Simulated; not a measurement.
Br$_{2}$ClHOSi, SMILES `O[Si](Cl)(Br)Br`. The species carries charge 0 and has multiplicity 1.

```xyz
6

O     1.210   -0.266    0.576
Si   -0.260    0.121    0.019
Cl   -0.154    1.620   -1.351
Br   -1.214   -1.609   -0.949
Br   -1.425    0.773    1.746
H     1.844   -0.639   -0.042
```

Problem. What are the harmonic wavenumbers in cm⁻¹ at PBE0-D4/def2-TZVP (finite differences of forces, unscaled)? (Best estimate.)

Solution. The calculation gave: 98, 128, 171, 191, 232, 260, 365, 507, 583, 822, 962, 3900.

Problem. Is this a minimum?

Solution. Yes, all 12 modes are real.

Problem. Give the ideal-gas thermochemistry at 298.15 K and 1 bar (rigid rotor, harmonic oscillator; point group C1, symmetry number 1).

Solution. Zero-point energy 49.2 kJ/mol; H(298) − E = 70.7 kJ/mol; entropy 376.3 J/(mol·K), of which translation 177.2, rotation 127.3, vibration 71.8; G(298) − E = -41.5 kJ/mol. Modes under 100 cm⁻¹ are hindered rotations or soft bends, so the harmonic entropy is rough.

Problem. And at 400, 500, 600, 800 and 1000 K?

Solution. 
```json
{"T (K)": "400", "H − E (kJ/mol)": "81.4", "S (J/mol/K)": "407.0", "G − E (kJ/mol)": "-81.4"}
{"T (K)": "500", "H − E (kJ/mol)": "92.5", "S (J/mol/K)": "431.7", "G − E (kJ/mol)": "-123.4"}
{"T (K)": "600", "H − E (kJ/mol)": "103.9", "S (J/mol/K)": "452.6", "G − E (kJ/mol)": "-167.6"}
{"T (K)": "800", "H − E (kJ/mol)": "127.6", "S (J/mol/K)": "486.5", "G − E (kJ/mol)": "-261.7"}
{"T (K)": "1000", "H − E (kJ/mol)": "151.8", "S (J/mol/K)": "513.6", "G − E (kJ/mol)": "-361.8"}
```

Problem. Rotational constants (cm⁻¹)?

Solution. 0.04789, 0.02763, 0.02159.

Wall-clock times of runs on this molecule (6 atoms): PBE0-D4/def2-TZVP relaxation, 27 s; PBE0-D4/def2-TZVP vibrational analysis, 1.7 min. They ran on 4 threads (processor not recorded). The program was a development build.
